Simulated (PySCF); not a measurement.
An unknown is described by computed data only.

Formula: C4H9NSi.

| Item | Value |
| --- | --- |
| 1H NMR | chemical shifts (computed TMS as zero) by class: 0.27 (9 H) ppm [GIAO B3LYP/pcSseg-1] |
| Polarisability | 76.6 au [CAM-B3LYP/def2-SVPD] |
| NMR, other nuclei | isotropic shieldings of nuclei other than C and H, by class: -101 (1 N), 355 (1 Si) ppm [GIAO B3LYP/pcSseg-1] |
| Rotational structure | rotational constants A, B, C: 3.091, 1.976, 1.975 GHz [PBE0-D3(BJ)/def2-SVP] |
| XPS | Si2p3/2 107.1, C1s 290.5 (×3), C1s 291.3, N1s 404.8, Si1s 1846.9 eV [ΔSCF SCAN, pcX-2 on the ionised atom, pcseg-1 elsewhere, spin-free X2C, 2p3/2 from a spin–orbit splitting computed afterwards within the 2p shell] |
| UV, strongest line | among the 10 lowest singlet transitions: S9 at 8.72 eV (142 nm, f = 0.211) [TDDFT CAM-B3LYP/def2-SVPD] |
| 13C NMR | chemical shifts (computed TMS as zero) by class: 128.0 (1 C), -1.1 (3 C) ppm [GIAO B3LYP/pcSseg-1] |
| Dipole | 4.43 D [CAM-B3LYP/def2-SVPD] |

Electronic properties: PySCF, gas phase, density fitting. Levels stand in brackets. Isolated species at its PBE0-D3(BJ)/def2-SVP geometry, gas phase. Each NMR value is the plain mean over a class of atoms that symmetry, rotation or inversion makes alike.

**Question.** What is the compound? Reason from the data.

**Answer.** 4 carbons fall into 2 classes; from least to most shielded: carbon bonded to N and Si (128.0 ppm), carbon bonded to Si and 3 H (-1.1 ppm, 3 C). All hydrogens form one class (0.27 ppm): hydrogen on carbon. The other shieldings belong to: -101 ppm, nitrogen bonded to C; 355 ppm, silicon bonded to 4 C. The core levels belong to: Si2p3/2 107.1 eV, silicon bonded to 4 C; C1s 290.5 eV, carbon bonded to Si and 3 H; C1s 291.3 eV, carbon bonded to N and Si; N1s 404.8 eV, nitrogen bonded to C; Si1s 1846.9 eV, silicon bonded to 4 C. The hole state at 404.8 eV has ⟨S²⟩ = 0.82 against 0.75, so that value is less sure. By its constants the optimised geometry is a nearly prolate symmetric top. Structure: Si(CN)Me3 (`C[Si](C)(C)C#N`). Computed isomers that give other values at the same levels: `C=N[SiH2]C1CC1` (static isotropic polarisability: 80.2 au); `C=C([SiH3])/C=N\C` (rotational constant A: 5.093 GHz; this holds for the one conformer computed). The assignments are read from this structure; whether some other isomer fits the data as well wasn't checked.

Cost: 6 timed runs behind this (inputs of 15 atoms) needed 11 to 92 s of wall time each (median 28 s), on one thread of Arm Neoverse V2 or Intel Xeon 6975P-C (where recorded). Of these: B3LYP/pcSseg-1 NMR shielding, 11 s; PBE0-D3(BJ)/def2-SVP geometry optimisation (2 runs), 28 to 32 s each; TDDFT CAM-B3LYP/def2-SVPD (2 runs), 27 to 92 s each. This isn't a like-for-like benchmark. Some hosts were shared with other jobs, which can slow a run.
